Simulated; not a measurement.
Saddle point of CH$_{4}$FGaS, singlet (CH₄FGaS ([CH3][Ga]([F])[SH]) → CH₃GaS ([CH3][Ga][S]) + HF; bonds formed: F2–H4; bonds broken: Ga1–F2, S3–H4), PBE0-D4/def2-TZVP structure:

```tsv
atom	x (Å)	y (Å)	z (Å)
Ga1	-0.5853	-0.0892	-0.2865
F2	0.6997	-0.7542	-1.7462
S3	-2.0123	-0.6044	-1.7193
H4	-0.3434	-0.8663	-2.1490
C5	0.4111	0.4962	1.2584
H6	1.0398	-0.3232	1.6095
H7	1.0509	1.3334	0.9752
H8	-0.2604	0.8077	2.0579
```

Energies are electronic, without zero-point energy. Barriers and step energies count from the start structure reached by relaxing down the imaginary mode; all methods use the PBE0-D4 structures, on which another method's saddle can fall below an end. Program: an electronic-structure code. Basis: def2-TZVPP, with def2-QZVPP for the basis limit. Cores are frozen in the correlated methods. Filled d shells of the heavier atoms are correlated. The def2 sets are not built for correlating such inner shells, so the correlated values are less sure here. B3LYP uses VWN-RPA correlation. Extrapolation: Hartree–Fock as exp(−7.88 √X), correlation as X^−2.97.

| method | barrier (kcal/mol) | step energy (kcal/mol) |
| --- | --- | --- |
| SPW92 | 20.71 | 22.78 |
| PBE-D4 | ? | 24.25 |
| BLYP-D4 | 27.98 | 25.49 |
| r2SCAN-D4 | 28.69 | 27.96 |
| B97M-V | 31.38 | 28.46 |
| PBE0-D4 | 29.23 | 27.21 |
| B3LYP-D4 | 30.98 | 27.82 |
| r2SCAN0-D4 | 31.21 | 29.33 |
| BHLYP-D4 | 35.86 | 31.45 |
| CAM-B3LYP-D4 | ? | 30.16 |
| wB97X-V | 33.49 | 31.27 |
| wB97M-V | 31.47 | 28.67 |
| B2PLYP | 31.59 | 28.44 |
| PBE-QIDH | 31.92 | 29.42 |
| RPA on PBE | ? | 29.44 |
| HF | 45.05 | 36.85 |
| MP2 | 31.08 | 28.38 |
| CCSD | 35.49 | 31.29 |
| CCSD(T) | 32.84 | 29.49 |

Fill in the withheld barriers. (An estimate is asked for; the value comes from the calculation.)

The calculation gives: PBE-D4 25.12; CAM-B3LYP-D4 32.63; RPA on PBE 32.31 kcal/mol. Each is the energy of the saddle less that of the start structure, by the same method.

For comparison, the barrier by CCSD(T) at an estimated basis limit (MP2 extrapolated from triple and quadruple zeta, plus CCSD(T) − MP2 in triple zeta) is 31.73 kcal/mol.

The T1 diagnostic stays at or below 0.015.

Labels in which every atom is bracketed show which atoms are joined, not bond orders.

For scale, one of the runs: CCSD(T)/def2-TZVPP, 208 basis functions (an equivalent command: `dft run in.yaml --threads 4`). Hardware: 4 CPU threads, shared host. Wall time 64 s; peak host memory 2.8 GiB.
